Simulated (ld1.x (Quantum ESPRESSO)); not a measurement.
**Pseudopotential generation for praseodymium: ultrasoft, PW91, scalar-relativistic.**

Input for ld1.x (Quantum ESPRESSO) 7.5:

```
&input
   title='Pr', zed=59., rel=1, dft='PW91', iswitch=3,
   config='[Xe] 4f3 5d0 6s0 6p0',
   nld=4, rlderiv=3.55, eminld=-6.0, emaxld=5.0, deld=0.02
 /
 &inputp
   pseudotype=3, tm=.true., lloc=-2, rcloc=1.65,
   nlcc=.true., new_core_ps=.true.,
   file_pseudopw='Pr.UPF', file_wfcaegen='ae.wfc', file_wfcncgen='nc.wfc', file_beta='beta', file_chi='chi', file_wfcusgen='us.wfc'
 /
8
5S  1  0   2.00   0.00  1.90  2.10  0.0
6S  2  0   0.00   0.00  1.90  2.10  0.0
5P  2  1   6.00   0.00  2.75  3.15  0.0
6P  3  1   0.00   0.00  2.75  3.15  0.0
5D  3  2   0.00   0.00  2.90  3.25  0.0
5D  3  2   0.00  -0.55  2.90  3.25  0.0
4F  4  3   3.00   0.00  1.35  1.50  0.0
4F  4  3   0.00   0.40  1.35  1.50  0.0
 &test
   configts(1)='4f3 5s2 5p6 5d0 6s0 6p0'
 /
```

Command:

```bash
ld1.x < Pr.in > Pr.out
```

Output (shortened: banner, matrices, multipoles, cross overlaps and the repeated all-electron block are left out):

```
Program LD1 v.7.5
     --------------------------- All-electron run ----------------------------

     Pr
     scalar relativistic calculation

     atomic number is 59.00
     dft =PW91   lsd =0 sic =0 latt =0  beta=0.20 tr2=1.0E-14
     Exchange-correlation= PW91
                           (   1   4   2   2   0   0   0)
     mesh =1255 r(mesh) =  99.23220 a.u. xmin = -7.00 dx = 0.01250
     1 Ry =  13.60569312 eV, c = 137.03599908

     n l     nl                  e(Ry)          e(Ha)          e(eV)
     1 0     1S 1( 2.00)     -3074.7930     -1537.3965    -41834.6900
     2 0     2S 1( 2.00)      -495.4446      -247.7223     -6740.8667
     2 1     2P 1( 6.00)      -443.4183      -221.7091     -6033.0132
     3 0     3S 1( 2.00)      -107.6094       -53.8047     -1464.1009
     3 1     3P 1( 6.00)       -91.1333       -45.5667     -1239.9321
     4 0     4S 1( 2.00)       -22.1303       -11.0651      -301.0979
     4 1     4P 1( 6.00)       -16.7487        -8.3743      -227.8771
     3 2     3D 1(10.00)       -68.0015       -34.0008      -925.2079
     5 0     5S 1( 2.00)        -3.8111        -1.9055       -51.8525
     5 1     5P 1( 6.00)        -2.5142        -1.2571       -34.2079
     4 2     4D 1(10.00)        -9.0543        -4.5271      -123.1895
     4 3     4F 1( 3.00)        -1.0239        -0.5120       -13.9310
     5 2     5D 1( 0.00)        -0.9996        -0.4998       -13.6008
     6 0     6S 1( 0.00)        -0.9848        -0.4924       -13.3985
     6 1     6P 1( 0.00)        -0.7142        -0.3571        -9.7167

     final scf error:  1.6E-15 reached in  31 iterations

     Etot =  -18475.776627 Ry,   -9237.888313 Ha, -251375.746994 eV

     Ekin =   19623.668020 Ry,    9811.834010 Ha,  266993.605029 eV
     Encl =  -44770.044771 Ry,  -22385.022385 Ha, -609127.490251 eV
     Eh   =    7103.909915 Ry,    3551.954957 Ha,   96653.618275 eV
     Exc  =    -433.309791 Ry,    -216.654896 Ha,   -5895.480048 eV

     normalization and overlap integrals

     s(1S/1S) =  1.000000  <r> =   0.0241  <r2> =    0.0008  r(max) =   0.0153
     s(2S/2S) =  1.000000  <r> =   0.1031  <r2> =    0.0125  r(max) =   0.0872
     s(2P/2P) =  1.000000  <r> =   0.0905  <r2> =    0.0100  r(max) =   0.0705
     s(3S/3S) =  1.000000  <r> =   0.2723  <r2> =    0.0847  r(max) =   0.2491
     s(3P/3P) =  1.000000  <r> =   0.2704  <r2> =    0.0848  r(max) =   0.2429
     s(4S/4S) =  1.000000  <r> =   0.6225  <r2> =    0.4372  r(max) =   0.5755
     s(4P/4P) =  1.000000  <r> =   0.6595  <r2> =    0.4945  r(max) =   0.6050
     s(3D/3D) =  1.000000  <r> =   0.2475  <r2> =    0.0721  r(max) =   0.2014
     s(5S/5S) =  1.000000  <r> =   1.5045  <r2> =    2.5435  r(max) =   1.3464
     s(5P/5P) =  1.000000  <r> =   1.7508  <r2> =    3.4708  r(max) =   1.5257
     s(4D/4D) =  1.000000  <r> =   0.7275  <r2> =    0.6143  r(max) =   0.6360
     s(4F/4F) =  1.000000  <r> =   1.1458  <r2> =    1.7889  r(max) =   0.6942
     s(5D/5D) =  1.000000  <r> =   2.6539  <r2> =    8.1633  r(max) =   2.1382
     s(6S/6S) =  1.000000  <r> =   3.7143  <r2> =   15.3217  r(max) =   3.4382
     s(6P/6P) =  1.000000  <r> =   4.3971  <r2> =   21.5277  r(max) =   4.0958

     ------------------------ End of All-electron run ------------------------

     --------------------- Generating US pseudopotential ---------------------

      Generating local potential from pseudized AE potential:
      Matching radius rcloc =   1.6500
      Enforcing V''(0)=0 (lloc=-2)

      Local pseudo, rcloc= 1.645 Estimated cut-off energy=    11.59 Ry

      Computing core charge for nlcc:

       r > 1.04 : true rho core
      Core charge pseudized with two Bessel functions
      Integrated core pseudo-charge :  22.86

      Wfc   5S  rcut= 1.911  Using Troullier-Martins method
      Wfc-us  5S rcutus= 2.112  Estimated cut-off energy=    11.93 Ry

      Wfc   6S  rcut= 1.911  Using Troullier-Martins method
      Wfc-us  6S rcutus= 2.112  Estimated cut-off energy=    23.00 Ry

      Wfc   5P  rcut= 2.780  Using Troullier-Martins method
      Wfc-us  5P rcutus= 3.150  Estimated cut-off energy=     8.85 Ry

      Wfc   6P  rcut= 2.780  Using Troullier-Martins method
      Wfc-us  6P rcutus= 3.150  Estimated cut-off energy=    16.72 Ry

      Wfc   5D  rcut= 2.923  Using Troullier-Martins method
      Wfc-us  5D rcutus= 3.230  Estimated cut-off energy=    11.15 Ry

      Wfc   5D  rcut= 2.923  Using Troullier-Martins method
      Wfc-us  5D rcutus= 3.230  Estimated cut-off energy=    14.42 Ry

      Wfc   4F  rcut= 1.346  Using Troullier-Martins method
      Wfc-us  4F rcutus= 1.488  Estimated cut-off energy=    71.06 Ry

      Wfc   4F  rcut= 1.346  Using Troullier-Martins method
      Wfc-us  4F rcutus= 1.488  Estimated cut-off energy=   102.07 Ry

     ------------------- End of pseudopotential generation -------------------

     Computing logarithmic derivative in   3.54746
     Computing logarithmic derivative in   3.54746
     Computing the partial wave expansion
     R is outside the sphere for l=    0 j= 0.00
     R is outside the sphere for l=    0 j= 0.00
     R is outside the sphere for l=    1 j= 0.00
     R is outside the sphere for l=    1 j= 0.00
     R is outside the sphere for l=    2 j= 0.00
     R is outside the sphere for l=    2 j= 0.00
     R is outside the sphere for l=    3 j= 0.00
     R is outside the sphere for l=    3 j= 0.00

     ---------------------- Testing the pseudopotential ----------------------

     Pr
     scalar relativistic calculation

     atomic number is 59.00   valence charge is 13.00
     dft =PW91   lsd =0 sic =0 latt =0  beta=0.20 tr2=1.0E-14
     mesh =1255 r(mesh) =  99.23220 xmin = -7.00 dx = 0.01250

     n l     nl             e AE (Ry)        e PS (Ry)    De AE-PS (Ry)
     4 3     4F   1( 3.00)       -1.02391       -1.02391       -0.00000
     1 0     5S   1( 2.00)       -3.81109       -3.81109       -0.00000
     2 1     5P   1( 6.00)       -2.51424       -2.51424       -0.00000
     3 2     5D   1( 0.00)       -0.99964       -0.99964        0.00000
     2 0     6S   1( 0.00)       -0.98477       -0.87269       -0.11209  !
     3 1     6P   1( 0.00)       -0.71416       -0.61311       -0.10106  !

     eps = 1.6E-15  iter =  4

     Etot =  -18475.776627 Ry,   -9237.888313 Ha, -251375.746994 eV
     Etotps =  -163.292434 Ry,     -81.646217 Ha,   -2221.706752 eV

     Ekin =      28.145598 Ry,      14.072799 Ha,     382.940367 eV
     Encl =    -191.723174 Ry,     -95.861587 Ha,   -2608.526668 eV
     Ehrt =      70.845860 Ry,      35.422930 Ha,     963.907031 eV
     Ecxc =     -85.805473 Ry,     -42.902736 Ha,   -1167.442931 eV
     (Ecc =     -68.805619 Ry,     -34.402809 Ha,    -936.148132 eV)
     Epseu=      15.244754 Ry,       7.622377 Ha,     207.415449 eV

     ---------------------- End of pseudopotential test ----------------------
```

A Bessel basis up to 400 Ry misses an occupied level by 0.60 Ry, so cutoffs and ghosts were not judged. Its overlap operator is not positive definite in a basis up to 400 Ry (lowest eigenvalue p -0.24), so the file is unfit for use: the generalised eigenproblem breaks down once the basis is large enough, and its test numbers describe a broken file.

Generation and configuration tests took about 2.6 s on one core of a shared server CPU.

Transferability test of the new file with ld1.x, input:

```
&input
   title='Pr', zed=59., rel=1, dft='PW91', iswitch=2,
   config='[Xe] 4f3 5d0 6s0 6p0'
 /
 &test
   file_pseudo='Pr.UPF', nconf=8,
   configts(1)='4f3 5s2 5p6 5d0 6s0 6p0',
   configts(2)='4f3 5s2 5p6 5d0 6s2 6p0',
   configts(3)='4f3 5s2 5p6 5d0 6s1 6p0',
   configts(4)='4f2 5s2 5p6 5d0 6s0 6p0',
   configts(5)='4f3 5s1 5p6 5d0 6s2 6p0',
   configts(6)='4f3 5s2 5p6 5d0 6s0 6p2',
   configts(7)='4f3 5s2 5p6 5d1 6s1 6p0',
   configts(8)='4f3 5s2 5p6 5d0.5 6s1.5 6p0'
 /
```

```bash
ld1.x < Pr.test.in > Pr.test.out
```

Pseudopotential blocks of its output, shortened (energy terms left out; the distinct warnings before each block abridged to one line each):

```
     ---------------------- Testing the pseudopotential ----------------------

     n l     nl             e AE (Ry)        e PS (Ry)    De AE-PS (Ry)
     4 3     4F   1( 3.00)       -1.02391       -1.02391       -0.00000
     1 0     5S   1( 2.00)       -3.81109       -3.81109       -0.00000
     2 1     5P   1( 6.00)       -2.51424       -2.51424       -0.00000
     3 2     5D   1( 0.00)       -0.99964       -0.99964        0.00000
     2 0     6S   1( 0.00)       -0.98477       -0.87269       -0.11209  !
     3 1     6P   1( 0.00)       -0.71416       -0.61311       -0.10106  !

     eps = 2.2E-15  iter =  6

     Etot =  -18475.776627 Ry,   -9237.888313 Ha, -251375.746994 eV
     Etotps =  -163.292435 Ry,     -81.646217 Ha,   -2221.706755 eV

     ---------------------- End of pseudopotential test ----------------------

          Warning: convergence not achieved
     Warning: n=2, l=0 expected 1 nodes, found 0
     Warning: n=2, l=1 expected 0 nodes, found 1
     Warning: n=3, l=2 expected 0 nodes, found 1
     ---------------------- Testing the pseudopotential ----------------------

     n l     nl             e AE (Ry)        e PS (Ry)    De AE-PS (Ry)
     4 3     4F   1( 3.00)       -0.09572       -0.76172        0.66599  !
     1 0     5S   1( 2.00)       -2.87185       -3.54921        0.67737  !
     2 1     5P   1( 6.00)       -1.58065       -2.25312        0.67246  !
     3 2     5D   1( 0.00)       -0.15132       -0.15132        0.00000
     2 0     6S   1( 2.00)       -0.25689       -0.02826       -0.22864  !
     3 1     6P   1( 0.00)       -0.09354       -0.06185       -0.03169  !

     eps = 1.2E-06  iter =201

     Etot =  -18476.983070 Ry,   -9238.491535 Ha, -251392.161492 eV
     Etotps =  -163.485331 Ry,     -81.742666 Ha,   -2224.331250 eV
     dEtot_ae =      -1.206443 Ry
     dEtot_ps =      -0.192897 Ry,   Delta E=      -1.013547 Ry

     ---------------------- End of pseudopotential test ----------------------

          Warning: convergence not achieved
     ---------------------- Testing the pseudopotential ----------------------

     n l     nl             e AE (Ry)        e PS (Ry)    De AE-PS (Ry)
     4 3     4F   1( 3.00)       -0.52150       -0.89792        0.37642  !
     1 0     5S   1( 2.00)       -3.30358       -3.68509        0.38151  !
     2 1     5P   1( 6.00)       -2.01151       -2.38854        0.37702  !
     3 2     5D   1( 0.00)       -0.54250       -0.70525        0.16275  !
     2 0     6S   1( 1.00)       -0.59539       -0.10919       -0.48620  !
     3 1     6P   1( 0.00)       -0.38345       -0.49849        0.11504  !

     eps = 7.9E-06  iter =201

     Etot =  -18476.560208 Ry,   -9238.280104 Ha, -251386.408157 eV
     Etotps =  -163.423960 Ry,     -81.711980 Ha,   -2223.496251 eV
     dEtot_ae =      -0.783581 Ry
     dEtot_ps =      -0.131526 Ry,   Delta E=      -0.652055 Ry

     ---------------------- End of pseudopotential test ----------------------
```

The test run then stopped with an error in chargeps: “negative rho”.
